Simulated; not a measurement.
The gradient vanishes at this geometry of Nb(O)Cl3.

```xyz
5

Nb     0.0607    -0.0265    -0.0309
O      1.4733    -0.6435    -0.7511
Cl     0.6690     0.9691     1.9370
Cl    -0.8483     1.4885    -1.4844
Cl    -1.3546    -1.7876     0.3294
```
Charge 0, spin multiplicity 1.

Q: Is this stationary point a minimum or a saddle point for PBE/def2-TZVP with def2 ECPs, unrestricted as run? Give the evidence from the Hessian.

A: Minimum. Vibrational wavenumbers (cm⁻¹): 103, 103, 128, 217, 217, 387 (the lowest ones). No other multiplicity that converged ends lower. At this point <S²> = 0.00. Spin–orbit coupling is left out, which matters for heavy atoms.
